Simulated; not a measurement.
Species: At XVIII. Configuration: [Xe] 4f14.

Method: Dirac Kohn-Sham, relativistic LDA (MacDonald-Vosko exchange, VWN5 correlation), spin-unpolarised, spherical densities, finite nucleus; Fermi nuclear charge, rms radius 5.5391 fm; computed with a radial shooting solver on a logarithmic mesh with Libxc functionals.

Energy parts (eV):
total: -619367.72
kinetic: 727478.44
electron-nucleus: -1549573.11
Hartree: 211946.55
exchange-correlation: -9219.61

Orbitals (lengths in bohr, moments of r in powers of bohr; <r^-3> diverges for s and p1/2; r(max) is where P^2 peaks; r(90%) holds 90 % of the orbital's charge):
1s1/2: occ. 2; eigenvalue (eV) -95319.80; r(90%) 0.0282; r(max) 0.009354; <1/r> 106.6; small-component weight 1.05e-01
2s1/2: occ. 2; eigenvalue (eV) -17582.07; r(90%) 0.100; r(max) 0.05482; <1/r> 26.54; small-component weight 2.45e-02
2p1/2: occ. 2; eigenvalue (eV) -16941.83; r(90%) 0.0875; r(max) 0.03982; <1/r> 26.50; small-component weight 2.46e-02
2p3/2: occ. 4; eigenvalue (eV) -14379.53; <r^-3> 26310; r(90%) 0.0998; r(max) 0.04785; <1/r> 20.74; small-component weight 2.14e-02
3s1/2: occ. 2; eigenvalue (eV) -4559.450; r(90%) 0.244; r(max) 0.1541; <1/r> 9.731; small-component weight 8.30e-03
3p1/2: occ. 2; eigenvalue (eV) -4266.013; r(90%) 0.236; r(max) 0.1432; <1/r> 9.648; small-component weight 8.26e-03
3p3/2: occ. 4; eigenvalue (eV) -3687.018; <r^-3> 6318; r(90%) 0.259; r(max) 0.1593; <1/r> 8.133; small-component weight 7.33e-03
3d3/2: occ. 4; eigenvalue (eV) -3204.572; <r^-3> 1119; r(90%) 0.233; r(max) 0.1231; <1/r> 8.043; small-component weight 7.23e-03
3d5/2: occ. 6; eigenvalue (eV) -3081.897; <r^-3> 898.9; r(90%) 0.240; r(max) 0.1275; <1/r> 7.713; small-component weight 6.99e-03
4s1/2: occ. 2; eigenvalue (eV) -1338.432; r(90%) 0.521; r(max) 0.3446; <1/r> 4.163; small-component weight 2.93e-03
4p1/2: occ. 2; eigenvalue (eV) -1208.777; r(90%) 0.527; r(max) 0.3412; <1/r> 4.059; small-component weight 2.83e-03
4p3/2: occ. 4; eigenvalue (eV) -1062.835; <r^-3> 1603; r(90%) 0.575; r(max) 0.3734; <1/r> 3.533; small-component weight 2.47e-03
4d3/2: occ. 4; eigenvalue (eV) -850.9566; <r^-3> 261.4; r(90%) 0.591; r(max) 0.3625; <1/r> 3.352; small-component weight 2.28e-03
4d5/2: occ. 6; eigenvalue (eV) -823.3984; <r^-3> 205.2; r(90%) 0.606; r(max) 0.3721; <1/r> 3.237; small-component weight 2.19e-03
4f5/2: occ. 6; eigenvalue (eV) -545.3713; <r^-3> 47.93; r(90%) 0.636; r(max) 0.3226; <1/r> 2.946; small-component weight 1.86e-03
4f7/2: occ. 8; eigenvalue (eV) -538.6566; <r^-3> 45.32; r(90%) 0.644; r(max) 0.3269; <1/r> 2.903; small-component weight 1.82e-03
5s1/2: occ. 2; eigenvalue (eV) -512.1251; r(90%) 1.05; r(max) 0.7215; <1/r> 1.876; small-component weight 9.51e-04
5p1/2: occ. 2; eigenvalue (eV) -462.3215; r(90%) 1.10; r(max) 0.7442; <1/r> 1.786; small-component weight 8.84e-04
5p3/2: occ. 4; eigenvalue (eV) -426.0576; <r^-3> 406.7; r(90%) 1.18; r(max) 0.8062; <1/r> 1.616; small-component weight 7.92e-04

The highest occupied level is 5p3/2 at -426.06 eV. For comparison, the ionisation energy in NIST's Atomic Spectra Database is 452 eV (theoretical). In exact Kohn-Sham theory the highest level is minus the ionisation energy, but local and semilocal functionals leave it too shallow, through self-interaction and a potential that decays too fast; potentials with the right tail come closer. The electron density at the nucleus is 3.447e+06 e/bohr^3. The density falls to 0.001 e/bohr^3 at r = 1.84 bohr. Summed over all electrons, <r^2> = 12.30 bohr^2, which gives a Langevin (diamagnetic) susceptibility term of -9.75 x 10^-6 cm^3/mol.

Run time: the run behind this took 0.11 s (wall time) on one thread (processor not recorded).
